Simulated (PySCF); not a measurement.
Compound: C₆H₇O₃P.
Z-matrix (Å and degrees, PBE0-D3(BJ)/def2-SVP geometry), rows numbered from 1:
```
C 
O   1  1.4154
C   2  1.3385  1  115.76
O   3  1.2031  2  124.36  1     0.34
C   3  1.4727  2  110.44  1  -179.75
O   5  1.3415  3  114.59  2   178.51
C   6  1.3352  5  111.57  3   179.65
C   7  1.3644  6  116.17  5    -0.07
C   8  1.4957  7  124.79  6  -179.45
P   5  1.7190  3  130.26  2    -1.85
H   1  1.1001  2  110.84  3    59.19
H   1  1.1003  2  110.86  3   -61.10
H   1  1.0960  2  106.31  3   179.07
H   7  1.0904  6  114.41  5   179.75
H   9  1.1013  8  111.25  7   113.26
H   9  1.0999  8  111.28  7    -6.88
H   9  1.1005  8  111.44  7  -127.28
```

All values: PBE0/pcSseg-1 (PySCF, non-relativistic), on one gas-phase PBE0-D3(BJ)/def2-SVP geometry that isn't relaxed in the solvent. The solvent is an IEF-PCM continuum (cavity from Bondi-type radii × 1.2). The model holds no explicit solvent molecules, cavitation or dispersion.

```json
{"run": "gas", "E − E(gas) (kJ/mol)": "0.00", "HOMO (eV)": "-7.20", "HOMO–LUMO gap (eV)": "5.26", "dipole (D)": "2.15"}
{"run": "P", "E − E(gas) (kJ/mol)": "-29.18", "HOMO (eV)": "-7.24", "HOMO–LUMO gap (eV)": "5.17", "dipole (D)": "3.07"}
{"run": "Q", "E − E(gas) (kJ/mol)": "-11.39", "HOMO (eV)": "-7.21", "HOMO–LUMO gap (eV)": "5.23", "dipole (D)": "2.49"}
```

Q: The runs were made in cyclohexane and water. Which run belongs to which solvent?

A: P = water, Q = cyclohexane. The dielectric constants are 2.017 (cyclohexane), 78.36 (water), and the energy falls further as ε rises. In this model the ground state sees the solvent through ε alone.

Q: How constant is the ratio of the lowering to (ε − 1)/(2ε + 1)?

A: 
```
    solvent  (ε − 1)/(2ε + 1)  E − E(gas) (kJ/mol)  ratio (kJ/mol)  polarisation term (kJ/mol)
cyclohexane             0.202               -11.39           -56.4                      -12.14
      water             0.490               -29.18           -59.5                      -34.30
```

The ratio changes by +5.5 % in size from cyclohexane to water. The polarisation term is half the interaction of the solute with the induced surface charges.

Time and hardware: 3 timed runs behind this (PBE0/pcSseg-1 NMR shielding; inputs of 17 atoms) took 35 to 42 s of wall time each, on one thread of Arm Neoverse V2. The hosts were shared with other jobs.
